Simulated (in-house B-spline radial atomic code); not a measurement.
# Binding energies in Bh VII (Bh6+)

NIST's tabulated ground configuration is [Rn] 5f14 6d1; each binding energy is the energy of the ion with one electron taken from that subshell, relaxed, less that of the parent. All numbers are computed (Dirac-Hartree-Fock, average of configuration; Fermi nucleus of rms radius 5.97332 fm) with an all-electron radial atomic-structure program (B-spline basis), not measured. Energies include first-order Breit, QED and recoil terms.

```tsv
subshell	X-ray name	binding energy (eV)	-ε (eV)	relaxation (eV)
1s	K	168918	170312.5	121.6
2s	L1	33859.6	34126.1	71.9
2p3/2	L3	24531.9	24698.3	69.0
3s	M1	9089.3	9173.5	41.5
3p1/2	M2	8605.4	8692.6	43.6
3p3/2	M3	6609.8	6668.3	38.0
4s	N1	2618.6	2650.4	20.4
4p3/2	N3	1826.6	1849.0	17.8
4f5/2	N6	906.6	926.0	19.2
4f7/2	N7	879.9	898.3	18.8
5s	O1	712.4	723.8	8.4
5p1/2	O2	611.9	622.9	8.2
5p3/2	O3	460.1	467.5	6.4
6s	P1	180.8	183.1	1.6
6p1/2	P2	144.4	146.3	1.4
5f5/2	-	117.7	121.3	3.7
5f7/2	-	113.7	117.0	3.5
6p3/2	P3	113.3	114.3	0.8
6d	-	72.53	72.84	0.31
```

Relaxation = -ε minus the binding energy without Breit, QED and recoil terms.

Emission lines follow as differences of binding energies, with λ = 12398.42 eV·Å / E:

```csv
line,holes,energy (eV),wavelength (Å)
K-L3,1s → 2p3/2,144385.8,0.08587
K-M3,1s → 3p3/2,162307.9,0.076388
L1-M3,2s → 3p3/2,27249.8,0.45499
L3-M1,2p3/2 → 3s,15442.6,0.80287
```

(1) What screening constant σ does Moseley's law, E = (3/4)·13.6057 eV·(Z - σ)², need for K-L3?

Moseley's non-relativistic formula needs a falling, then negative, screening constant for heavy elements, because relativity binds the 1s electron more strongly than the formula allows.

(2) What does it cost to remove both a 6p3/2 and a 6p1/2 electron?

(3) What does it cost to remove both a 3p1/2 and a 5s electron?

(4) What does it cost to remove both a 3s and a 5f7/2 electron?

Results:

(1) σ = -11.95.

(2) 274.62 eV, which is 16.9 eV more than the two single binding energies together.

(3) 9354.4 eV, which is 36.67 eV more than the two single binding energies together.

(4) 9229.2 eV, which is 26.2 eV more than the two single binding energies together.

Timing: 41 timed runs behind this needed 1.2 to 1.5 s of wall time each (median 1.3 s), on one thread (processor not recorded).
